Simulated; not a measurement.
A set of 12 reactions (substitution), with CCSD(T)/CBS values in kJ/mol:

| reaction | ΔE |
| --- | --- |
| `[SiH3][CH](S)[GaH2]` + CH₃SH → `CSC([SiH3])S` + `[GaH3]` | 66.0 |
| `C=C(C)SC` + H–F → `C=C(F)SC` + CH₄ | 41.6 |
| `FC(F)/C=C/I` + H–F → `F/C=C/C(F)F` + HI | 39.4 |
| `BO/C=N\[SiH3]` + H₂S → `[SiH3]/N=C\S` + `BO` | -6.2 |
| `COCSS` + H–F → `FCSS` + CH₃OH | 25.9 |
| `C=CCCCCC` + `CC(C)(C)O` → `CCCCOC(C)(C)C` + `C=CC` | 34.1 |
| `BB(N)C[SiH3]` + `O[SiH2]S` → `O[SiH2]SC[SiH3]` + `BBN` | 71.1 |
| `COCCOC(C)=O` + `O[SiH2]N[SiH2]Cl` → `CN([SiH2]O)[SiH2]Cl` + `COCCOC=O` | 72.1 |
| `COCC(F)(F)F` + `COB(O)Cl` → `COB(Cl)OC` + `OCC(F)(F)F` | 5.0 |
| `[CH3][AlH][CH2]N[SiH3]` + CH₃OH → `CO[CH2][AlH][CH3]` + `N[SiH3]` | 17.9 |
| `C=C(C)SC` + `OC(F)[TeH]` → `COC(F)[TeH]` + `C=CSC` | 61.9 |
| `F[CH]1[CH2][GeH2]1` + HCl → `Cl[CH]1[CH2][GeH2]1` + H–F | -37.9 |

Computed with an electronic-structure code on PBE0-D4/def2-TZVP structures; ΔE is electronic, products minus reactants. CCSD(T)/CBS is the MP2 limit (def2-TZVPP, def2-QZVPP) plus CCSD(T) − MP2 in def2-TZVPP, frozen cores. This one scheme is used for every species. Double bonds are as drawn, so ΔE can hold a change between cis and trans. Functionals use def2-TZVPP. B3LYP here is the variant with VWN-RPA as its local correlation; programs differ in this. Elements past krypton have def2 core potentials. For Ga, Ge, I, Te outer-core shells are correlated without core-valence functions, which leaves a few kJ/mol of doubt a bond. Scalar relativity is left out up to krypton. Each species was taken in one conformer, which may not be the lowest. Close contacts that the SMILES don't draw, and that count in the energies: Ga···S 2.58 Å in `[SiH3][CH](S)[GaH2]`.

Give the mean, mean absolute and largest difference (level minus CCSD(T)/CBS, kJ/mol) for: PBE-D4, r2SCAN-D4, B3LYP-D4, ωB97M-V, B2PLYP, r2SCAN, PBE0, B3LYP, HF/def2-TZVPP, CCSD/def2-TZVPP, CCSD(T)/def2-TZVPP, HF/def2-QZVPP, SCS-MP2/def2-QZVPP, MP2/CBS(def2). (An estimate is asked.)

The calculation gave: 
```
             level  mean  mean absolute  largest
            PBE-D4  -5.3            7.7    -19.6
         r2SCAN-D4  -4.2            7.5    -23.3
          B3LYP-D4  -6.3            8.7    -19.3
           ωB97M-V  -4.2            7.3    -21.3
            B2PLYP  -4.5            6.8    -17.4
            r2SCAN  -4.4            7.9    -25.0
              PBE0  -3.5            6.5    -20.8
             B3LYP  -7.1           11.5    -29.0
     HF/def2-TZVPP  -6.4           16.6    -37.3
   CCSD/def2-TZVPP  -1.0            4.8    -12.6
CCSD(T)/def2-TZVPP  -0.9            3.3     -8.1
     HF/def2-QZVPP  -6.5           16.7    -36.6
SCS-MP2/def2-QZVPP  -0.8            1.6     -5.7
     MP2/CBS(def2)   2.3            5.9     15.5
```

The largest T1 diagnostic in the set is 0.015, for `BO/C=N\[SiH3]` (customary mark 0.02).

CCSD(T)/CBS is a level of theory with its own doubt, and the functionals carry their triple-zeta basis error, so these figures describe this set and don't rank the functionals.

Wall-clock times of runs on species here (2 to 27 atoms): PBE-D4/def2-TZVPP single point (43 runs), 0.2 to 4.9 s each on 2 to 4 threads, plus one NVIDIA H100 GPU for 5 of the runs; B3LYP-D4/def2-TZVPP single point (43 runs), 0.25 to 9 s each on 2 to 4 threads, plus one NVIDIA H100 GPU for 5 of the runs; B97M-V/def2-TZVPP single point (37 runs), 0.45 to 13 s each on 2 to 4 threads, plus one NVIDIA H100 GPU for 3 of the runs; CCSD(T)/def2-QZVPP single point (11 runs), 0.75 to 87 s each on 2 to 4 threads, plus one NVIDIA H100 GPU for one of the runs; PBE0-D4/def2-TZVP relaxation (43 runs), 0.6 s to 3.1 min each on 2 to 4 threads, plus one NVIDIA H100 GPU for 6 of the runs; PBE0-D4/def2-TZVP vibrational analysis (33 runs), 1.2 s to 9 min each on 2 to 4 threads. They ran on various AMD EPYC, Arm Neoverse and Intel Xeon processors (where recorded). Some hosts and some GPUs were shared, so the times are rough. The program was a development build.
